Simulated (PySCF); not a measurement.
Intended: Ag2, singlet, at a GFN2-xTB geometry (such geometries of metal compounds can be far from the true shape) (core potentials on Ag), HF/def2-TZVP (PySCF).

Input for PySCF:
```python
from pyscf import gto, scf

mol = gto.Mole()
mol.atom = '''
    Ag   -0.00000000   -0.00000000   -1.29645102
    Ag    0.00000000    0.00000000    1.29645102
'''
mol.basis = 'def2-tzvp'
mol.ecp = {'Ag': 'def2-tzvp'}
mol.verbose = 5
mol.spin = 1
mol.build()

mf = scf.RHF(mol)
mf.kernel()
mf.analyze()
```

Output, abridged:

```
Traceback (most recent call last):
  File "input.py", line 12, in <module>
  File "site-packages/pyscf/gto/mole.py", line 2604, in build
  File "site-packages/pyscf/gto/mole.py", line 2392, in nelec
RuntimeError: Electron number 38 and spin 1 are not consistent
Note mol.spin = 2S = Nalpha - Nbeta, not 2S+1
```

Task: Find the mistake and give the fix.

Result: spin was given the multiplicity 2S+1, but PySCF reads 2S. The program stops before any SCF cycle: `RuntimeError: Electron number 38 and spin 1 are not consistent`. Mend: spin=0.
```diff
 mol.ecp = {'Ag': 'def2-tzvp'}
-mol.spin = 1
 mol.build()
```
The mended run converges to -292.24826 Eh.
